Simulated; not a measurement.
Reactions of C₃H₄O₂S (`C=C(O)OC=S`).

Calculated with an electronic-structure code (gas phase, PBE0-D4/def2-TZVP geometries, no zero-point term in ΔE). CBS: MP2 limit from def2 TZ/QZ plus the TZ coupled-cluster correction, frozen cores. This one scheme is used for every species, atoms too. DFT in def2-TZVPP. No spin–orbit coupling; open shells (•) take unrestricted orbitals. Spin–orbit coupling would lower the free atoms: a little for C, O, S. Each species was taken in one conformer, which may not be the lowest.

```csv
reaction,MP2/CBS(def2) (kJ/mol),CCSD/CBS(def2) (kJ/mol),PBE0-D4 (kJ/mol),PBE-D4 (kJ/mol)
`C=C(O)OC=S` → `O=S1(=O)C=CC1`,9,44,42,44
`C=C(O)OC=S` + `OC=S` → `S=COC=S` + `C=C(O)O`,-2,0,4,5
`C=C(O)OC=S` → 3 C• + 4 H• + 2 O• + S•,4224,3991,4140,4289
`C=C(O)OC=S` + `C[SiH](O)Cl` → `C[SiH](Cl)OC=S` + `C=C(O)O`,-5,-6,-6,-4
`C=C(O)OC=S` + `FCS` → `C=C(O)SCF` + `OC=S`,-36,-26,-26,-31
`C=C(O)OC=S` + H–F → `C=C(O)F` + `OC=S`,13,3,-1,-3
`C=C(O)OC=S` + SiH₄ → `C=C([SiH3])OC=S` + H₂O,-57,-49,-33,-32
```

**Question.** Give the CCSD(T)/CBS values in the same order. (Best estimate.)

**Answer.** Computed: 39, 0, 4090, -5, -30, 6, -51 kJ/mol.

Largest T1 diagnostic: 0.018, for `S=COC=S`.

Wall-clock times of runs on species here (2 to 12 atoms): PBE-D4/def2-TZVPP single point (14 runs), 0.2 to 3.8 s each; CCSD(T)/def2-TZVPP single point (14 runs), 0.25 s to 6.6 min each. They ran on 2 to 4 threads of various AMD EPYC, Arm Neoverse and Intel Xeon processors (where recorded). Some hosts were shared with other jobs. The program was a development build.
